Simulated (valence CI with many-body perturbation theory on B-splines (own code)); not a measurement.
Energy levels of Th⁶⁷⁺

Computed by relativistic CI+MBPT: five valence electrons over a frozen Dirac-Fock core [Ar], a basis of 7 s, 7 p, 8 d, 6 f, 4 g, 1 h functions for each j, with the one-electron correlation potential Σ1, the two-electron term Σ2, the three-electron term Σ3, Breit, model QED; selected CI, second order for the rest, scaled by the run's own slope (own B-spline code, finite nucleus).

No measured spectrum was set against this ion. As an estimate, large intervals hold to a few tenths of a per cent, small ones and those within an open d or f shell to about a per cent. Excitations out of the core, of the other parity, are not computed and may begin above about 326 eV (a cautious bound); beyond it only levels of the ground parity were kept, without lifetimes. Only levels of the ground parity were solved; by the run's estimate the other parity begins above the list, which can be wrong where configurations are misplaced.

Levels 1 to 36 of 36, with energies above the lowest level, (3d3/2^4 3d5/2) J=5/2. "Leading %" is the weight of the configuration and term that name the level; weights of strongly mixed levels are sums over their largest components and can fall short. In the jj column 3d3/2^4 stands for four electrons in 3d with j = 3/2. Lifetimes count E1, E2, E3, M1 and M2 decay at the calculated energies, and are blank where another channel may lead or the interval is too uncertain; long ones can be off by a factor of two.

```tsv
No.	Configuration	Term	J	E (× 10³ cm⁻¹)	Leading %	Leading jj	Second component	Lifetime
1	3d5	2D	5/2	0.00	28	3d3/2^4 3d5/2 (99 %)	22 % 3d5 4P	
2	3d5	6S	5/2	1319.8	29	3d3/2^3 3d5/2^2 (99 %)	24 % 3d5 4P	15.0 ns
3	3d5	4G	7/2	1429.8	30	3d3/2^3 3d5/2^2 (100 %)	27 % 3d5 2F	35.4 ns
4	3d5	2H	11/2	1433.5	47	3d3/2^3 3d5/2^2 (100 %)	28 % 3d5 4G	
5	3d5	4D	3/2	1457.4	37	3d3/2^3 3d5/2^2 (100 %)	26 % 3d5 4P	16.5 ns
6	3d5	2G	9/2	1502.0	37	3d3/2^3 3d5/2^2 (99 %)	23 % 3d5 4F	70.3 μs
7	3d5	2D	5/2	1549.3	41	3d3/2^3 3d5/2^2 (99 %)	22 % 3d5 2F	1.81 μs
8	3d5	2F	7/2	1590.6	39	3d3/2^3 3d5/2^2 (100 %)	37 % 3d5 2G	543 ns
9	3d5	2S	1/2	1607.8	37	3d3/2^3 3d5/2^2 (98 %)	33 % 3d5 4P	11.5 μs
10	3d5	2D	3/2	1797.7	67	3d3/2^3 3d5/2^2 (98 %)	15 % 3d5 4F	318 ns
11	3d5	6S	5/2	2738.0	40	3d3/2^2 3d5/2^3 (98 %)	26 % 3d5 4G	
12	3d5	4G	11/2	2823.3	51	3d3/2^2 3d5/2^3 (100 %)	48 % 3d5 2I	
13	3d5	4D	7/2	2829.5	52	3d3/2^2 3d5/2^3 (100 %)	43 % 3d5 4G	
14	3d5	4G	9/2	2847.6	66	3d3/2^2 3d5/2^3 (99 %)	34 % 3d5 2G	
15	3d5	2I	13/2	2867.5	100	3d3/2^2 3d5/2^3 (100 %)		
16	3d5	4D	1/2	2915.4	80	3d3/2^2 3d5/2^3 (100 %)	19 % 3d5 2S	
17	3d5	4P	3/2	2925.4	54	3d3/2^2 3d5/2^3 (99 %)	36 % 3d5 4F	
18	3d5	2F	5/2	2930.0	42	3d3/2^2 3d5/2^3 (99 %)	34 % 3d5 4D	
19	3d5	2H	9/2	2980.6	54	3d3/2^2 3d5/2^3 (100 %)	46 % 3d5 4F	
20	3d5	2G	7/2	3004.6	61	3d3/2^2 3d5/2^3 (100 %)	36 % 3d5 2F	
21	3d5	2D	3/2	3030.1	81	3d3/2^2 3d5/2^3 (98 %)	18 % 3d5 4D	
22	3d5	4F	5/2	3037.4	66	3d3/2^2 3d5/2^3 (100 %)	26 % 3d5 2D	
23	3d5	2G	7/2	3099.9	49	3d3/2^2 3d5/2^3 (99 %)	31 % 3d5 2F	
24	3d5	4P	1/2	3105.5	51	3d3/2^2 3d5/2^3 (96 %)	45 % 3d5 2P	
25	3d5	2G	9/2	3192.6	82	3d3/2^2 3d5/2^3 (100 %)	10 % 3d5 4F	
26	3d5	2P	3/2	3357.9	74	3d3/2^2 3d5/2^3 (99 %)	23 % 3d5 2D	
27	3d5	2D	5/2	3407.4	83	3d3/2^2 3d5/2^3 (99 %)	9 % 3d5 2F	
28	3d5	4P	5/2	4269.9	32	3d3/2 3d5/2^4 (99 %)	25 % 3d5 2F	
29	3d5	2F	7/2	4365.5	28	3d3/2 3d5/2^4 (100 %)	24 % 3d5 4F	
30	3d5	2H	11/2	4370.5	52	3d3/2 3d5/2^4 (100 %)	27 % 3d5 2I	
31	3d5	4D	3/2	4400.3	33	3d3/2 3d5/2^4 (100 %)	26 % 3d5 2D	
32	3d5	2G	9/2	4448.0	48	3d3/2 3d5/2^4 (99 %)	20 % 3d5 4F	
33	3d5	2D	5/2	4499.8	54	3d3/2 3d5/2^4 (99 %)	23 % 3d5 2F	
34	3d5	2G	7/2	4536.5	46	3d3/2 3d5/2^4 (100 %)	37 % 3d5 2F	
35	3d5	2S	1/2	4600.7	40	3d3/2 3d5/2^4 (98 %)	38 % 3d5 2P	
36	3d5	2D	3/2	4778.9	73	3d3/2 3d5/2^4 (99 %)	15 % 3d5 2P
```

The ionisation energy to 3d4 3P_0 of the next ion comes out as 7814.9 eV (NIST: 7810 ± 40 eV (theoretical)). All 36 levels together are meant to be complete up to 2630.3 × 10³ cm⁻¹.

Time and hardware: the run behind this took 42 s of wall time on one thread of Intel Xeon at 2.3 GHz. The host was shared with other jobs.
